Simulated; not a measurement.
A set of 12 reactions (ligand exchange), with CCSD(T)/CBS values in kJ/mol:

```tsv
reaction	ΔE
`[CH3][GeH]([F])[F]` + CH₃NH₂ → `C[NH][GeH]([F])[F]` + CH₄	-29.0
`CC[Te]C` + `O[AsH2]` → `C[Te][AsH]O` + `CC`	-102.2
`[SH][Mg][SH]` + CH₃SH → `C[S][Mg][SH]` + H₂S	18.2
`[NH2][GeH]` + `CNC` → `C[N](C)[GeH]` + NH₃	-17.7
`NN[SiH3]` + `[OH][Cd][F]` → `[F][Cd][O][SiH3]` + `NN`	-64.6
`O[SiH2]N[SiH2][AlH2]` + `N=CF` → `O[SiH2]/N=C/F` + `N[SiH2][AlH2]`	13.9
`CO[SiH](O)[SiH](O)O` + H–F → `CO[SiH](O)F` + `O[SiH2]O`	-191.9
`C[SiH2][O][GeH2][CH3]` + `C[SeH]` → `[CH3][GeH2][Se]C` + `C[SiH2]O`	-16.5
`O[Si@H](Cl)[Si@@H](O)F` + CH₃OH → `CO[Si@@H](O)[Si@@H](O)Cl` + H–F	39.8
`C[O][Al]([NH2])[SiH3]` + `BN` → `BN[SiH3]` + `C[O][AlH][NH2]`	-28.7
`NBC1C=C1` + `OC[SiH2]F` → `NBOC[SiH2]F` + `C1=CC1`	-109.7
`C[O][Mg][O][SiH3]` + NH₃ → `C[O][Mg][NH2]` + `O[SiH3]`	104.9
```

Isolated molecules relaxed with PBE0-D4/def2-TZVP; ΔE leaves out vibrations. CCSD(T)/CBS is the MP2 limit (def2-TZVPP, def2-QZVPP) plus CCSD(T) − MP2 in def2-TZVPP, frozen cores. This one scheme is used for every species. DFT in def2-TZVPP. B3LYP here is the variant with VWN-RPA as its local correlation; programs differ in this. Elements past krypton have def2 core potentials. For As, Cd, Ge, Mg, Se, Te outer-core shells are correlated without core-valence functions, which leaves a few kJ/mol of doubt a bond. Scalar relativity is left out up to krypton. Each species was taken in one conformer, which may not be the lowest.

Q: Give the mean, mean absolute and largest difference (level minus CCSD(T)/CBS, kJ/mol) for: PBE-D4, r2SCAN-D4, B3LYP-D4, ωB97X-V, ωB97M-V, PBE, r2SCAN, HF/def2-TZVPP, MP2/def2-TZVPP, CCSD/def2-TZVPP, CCSD(T)/def2-TZVPP, MP2/def2-QZVPP, SCS-MP2/def2-QZVPP, CCSD/CBS(def2). (Best estimate.)

A: the program gave:
```json
{"level": "PBE-D4", "mean": "3.4", "mean absolute": "9.8", "largest": "25.0"}
{"level": "r2SCAN-D4", "mean": "0.1", "mean absolute": "4.2", "largest": "-12.0"}
{"level": "B3LYP-D4", "mean": "-0.5", "mean absolute": "3.6", "largest": "-11.4"}
{"level": "ωB97X-V", "mean": "1.0", "mean absolute": "3.0", "largest": "9.8"}
{"level": "ωB97M-V", "mean": "-0.5", "mean absolute": "3.6", "largest": "8.7"}
{"level": "PBE", "mean": "3.6", "mean absolute": "10.5", "largest": "22.7"}
{"level": "r2SCAN", "mean": "0.0", "mean absolute": "4.8", "largest": "-11.9"}
{"level": "HF/def2-TZVPP", "mean": "-3.5", "mean absolute": "13.0", "largest": "-35.9"}
{"level": "MP2/def2-TZVPP", "mean": "-2.8", "mean absolute": "3.1", "largest": "-7.7"}
{"level": "CCSD/def2-TZVPP", "mean": "-0.2", "mean absolute": "3.6", "largest": "-7.3"}
{"level": "CCSD(T)/def2-TZVPP", "mean": "-0.2", "mean absolute": "2.4", "largest": "5.3"}
{"level": "MP2/def2-QZVPP", "mean": "-2.6", "mean absolute": "2.6", "largest": "-9.1"}
{"level": "SCS-MP2/def2-QZVPP", "mean": "-1.9", "mean absolute": "3.8", "largest": "-11.7"}
{"level": "CCSD/CBS(def2)", "mean": "0.0", "mean absolute": "2.0", "largest": "5.0"}
```

The largest T1 diagnostic in the set is 0.017, for `[OH][Cd][F]` (customary mark 0.02).

CCSD(T)/CBS is a level of theory with its own doubt, and the functionals carry their triple-zeta basis error, so these figures describe this set and don't rank the functionals.

Wall times of runs on species here (2 to 15 atoms): PBE-D4/def2-TZVPP single point (46 runs), 0.2 to 9.5 s each on 2 to 4 threads, plus one NVIDIA H100 GPU for 4 of the runs; B3LYP-D4/def2-TZVPP single point (46 runs), 0.25 to 13 s each on 2 to 4 threads, plus one NVIDIA H100 GPU for 4 of the runs; B97M-V/def2-TZVPP single point (39 runs), 0.45 to 19 s each on 2 to 4 threads; MP2/def2-QZVPP single point (30 runs), 4.2 to 34 s each on 2 to 4 threads, plus one NVIDIA H100 GPU for 5 of the runs; PBE0-D4/def2-TZVP relaxation (46 runs), 0.6 s to 2 min each on 2 to 4 threads, plus one NVIDIA H100 GPU for 4 of the runs; PBE0-D4/def2-TZVP vibrational analysis (38 runs), 1.2 s to 7.1 min each on 2 to 4 threads. They ran on various AMD EPYC, Arm Neoverse and Intel Xeon processors (where recorded). Some hosts and some GPUs were shared, and the program was a development build.
